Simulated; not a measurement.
Consider the isomerisation: `C/C=[CH]/[GeH3]` → `C1[CH2][GeH2][CH2]1`.

Calculated with an electronic-structure code (gas phase, PBE0-D4/def2-TZVP geometries, no zero-point term in ΔE). CBS: MP2 limit from def2 TZ/QZ plus the TZ coupled-cluster correction, frozen cores. DFT in def2-TZVPP. B3LYP here is the variant with VWN-RPA as its local correlation; programs differ in this. For Ge outer-core shells are correlated without core-valence functions, which leaves a few kJ/mol of doubt a bond. Scalar relativity is left out up to krypton.

```
             level  ΔE (kcal/mol)  difference from CCSD(T)/CBS
            PBE-D4           -2.7                         -0.5
         r2SCAN-D4           -1.5                          0.7
           PBE0-D4           -4.1                         -1.9
          B3LYP-D4            1.5                          3.7
           ωB97X-V           -3.1                         -0.9
               PBE           -2.2                          0.0
            r2SCAN           -1.5                          0.7
              PBE0           -3.6                         -1.4
             B3LYP            2.4                          4.6
     HF/def2-TZVPP            5.5                          7.7
    MP2/def2-TZVPP           -4.2                         -2.0
SCS-MP2/def2-TZVPP           -1.9                          0.3
   CCSD/def2-TZVPP           -1.4                          0.8
     HF/def2-QZVPP            5.8                          8.0
SCS-MP2/def2-QZVPP           -2.1                          0.1
    CCSD/CBS(def2)           -2.0                          0.2
       CCSD(T)/CBS           -2.2                            0
```

Largest T1 diagnostic among the species: 0.011.

From PBE to PBE0 (25 % exact exchange), in def2-TZVPP and without D4, ΔE moves by −1.5 kcal/mol. The D4 term adds −0.9 kcal/mol with B3LYP and −0.4 kcal/mol with PBE0; it sums over pairs of atoms, weighted by their polarisabilities, and B3LYP, whose exchange is more repulsive, gets the larger term. In def2-TZVPP, CCSD(T) changes the Hartree–Fock value by −7.2 kcal/mol (the triples alone add −0.2 kcal/mol) and MP2 changes it by −9.7 kcal/mol.

CCSD(T)/CBS has its own doubt, a few kJ/mol and more with outer-core shells, so smaller differences from it don't rank the levels.

Wall times of runs on species here (12 atoms): PBE-D4/def2-TZVPP single point (2 runs), 2.8 to 3.1 s each; B3LYP-D4/def2-TZVPP single point (2 runs), 4.8 to 6 s each; r2SCAN-D4/def2-TZVPP single point (2 runs), 5.5 to 6.5 s each; PBE0-D4/def2-TZVP relaxation (2 runs), 27 to 29 s each; MP2/def2-QZVPP single point (2 runs), 28 to 32 s each; CCSD(T)/def2-TZVPP single point (2 runs), 3.6 min each. They ran on 4 threads of Arm Neoverse V1. The hosts were shared, so the times are rough. The program was a development build.
